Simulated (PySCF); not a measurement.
Substituent chemical shifts

Parent skeleton `[CH2:1]=[CH:2][C:3](=[O:4])[SiH2:5][F:6]`; one hydrogen on atom 5 is replaced by X. Hydrogens on one atom are averaged.

Theoretical values (PySCF 2.14): geometry from GFN2-xTB, PBE0/pcSseg-1 with gauge-including orbitals. In vacuum, no relativistic terms, rapidly exchanging positions averaged, one computed conformer.

Chemical shifts δ = σref − σ; $^{13}$C (σ = 186.93 ppm) and $^{29}$Si (σ = 349.16 ppm) and $^{1}$H (σ = 31.72 ppm) vs TMS; $^{17}$O (σ = 336.08 ppm) vs H2O; CFCl3 for $^{19}$F (σ = 170.95 ppm), all at this level.

Parent (X = H): C1 144.7, C2 150.2, C3 233.5, O4 865.4, Si5 -20.9, F6 -220.7, H(C1) 6.91, H(C2) 6.58, H(Si5) 5.17 ppm. Effects are Δδ = δ(X) − δ(H), positive for deshielding.

Four derivatives gave (Δδ, ppm):
```tsv
compound	C1	C2	C3	O4	Si5	F6	H(C1)	H(C2)	H(Si5)
1	-11.0	-11.1	-5.3	-63.2	-38.8	+59.1	-0.66	+0.82	-0.50
2	-11.8	-10.3	+3.3	-57.7	+8.3	+5.4	-0.68	+0.93	-0.21
3	-9.7	-10.3	-2.8	-60.3	+9.1	+5.0	-0.56	+0.76	+0.23
4	-10.7	-10.5	-7.1	-67.8	-30.7	+50.4	-0.62	+0.62	-0.61
```

Their substituents are CH2F, OCH3, OiPr, iPr. Which is which?

Results:

1: X = OiPr (C=CC(=O)[Si@@H](F)OC(C)C); 2: X = iPr (C=CC(=O)[Si@H](F)C(C)C); 3: X = CH2F (C=CC(=O)[Si@H](F)CF); 4: X = OCH3 (C=CC(=O)[Si@@H](F)OC).

Unscaled 19F shifts against computed CFCl3 carry errors that often reach 10 to 50 ppm. Unscaled 17O shifts of doubly bonded oxygen tend to come out too high, by tens of ppm or more. Experimental scales use liquid or dissolved standards, which lie at an offset from isolated H2O (liquid H2O: subtract about 36 ppm).

Cost: 5 timed runs behind this (PBE0/pcSseg-1 NMR shielding; inputs of 11 to 21 atoms) took 10 s to 2.5 min of wall time each (median 90 s), on one thread of various Arm Neoverse and Intel Xeon processors. The hosts were shared, so the times are rough.
